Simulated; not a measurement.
Reactions of `O[SiH]([SiH3])Cl`.

Computed with an electronic-structure code on PBE0-D4/def2-TZVP structures; ΔE is electronic, products minus reactants. CBS: MP2 limit from def2 TZ/QZ plus the TZ coupled-cluster correction, frozen cores. This one scheme is used for every species. Each species was taken in one conformer, which may not be the lowest.

Order these by ΔE at CCSD(T)/CBS, lowest first. (Best estimate.)
A. `O[SiH]([SiH3])Cl` + `O[SiH](O)O[Si](O)(F)F` → `O[SiH](Cl)O[Si](O)(F)F` + `O[SiH](O)[SiH3]`
B. `O[SiH]([SiH3])Cl` + `BCC(C)N` → `N[SiH]([SiH3])Cl` + `BCC(C)O`
C. `O[SiH]([SiH3])Cl` + `BC1C[SiH2]1` → `B[SiH]([SiH3])Cl` + `OC1C[SiH2]1`
D. `O[SiH]([SiH3])Cl` → `O[Si]Cl` + SiH₄
E. `O[SiH]([SiH3])Cl` + `CCOB(C)F` → `C[SiH2][SiH](O)Cl` + `COB(C)F`
F. `O[SiH]([SiH3])Cl` + H–F → `O[SiH](F)[SiH3]` + HCl
G. `O[SiH]([SiH3])Cl` + `C#C` → `C#C[SiH]([SiH3])Cl` + H₂O
H. `O[SiH]([SiH3])Cl` + `N[SiH](O)F` → `O[Si@H](F)N[Si@H](O)Cl` + SiH₄

H (-0.95 eV), F (-0.39 eV), E (-0.23 eV), A (+0.15 eV), B (+0.43 eV), G (+0.59 eV), D (+1.32 eV), C (+2.90 eV).

Largest T1 diagnostic: 0.014, for `O[Si]Cl`.

Wall times of runs on species here: PBE0-D4/def2-TZVP vibrational analysis (17 runs), 0.8 s to 5 min each. They ran on 2 to 4 threads of various AMD EPYC, Arm Neoverse and Intel Xeon processors (where recorded), plus one NVIDIA H100 GPU for 2 of the runs. Some shared hosts and GPUs; development build.
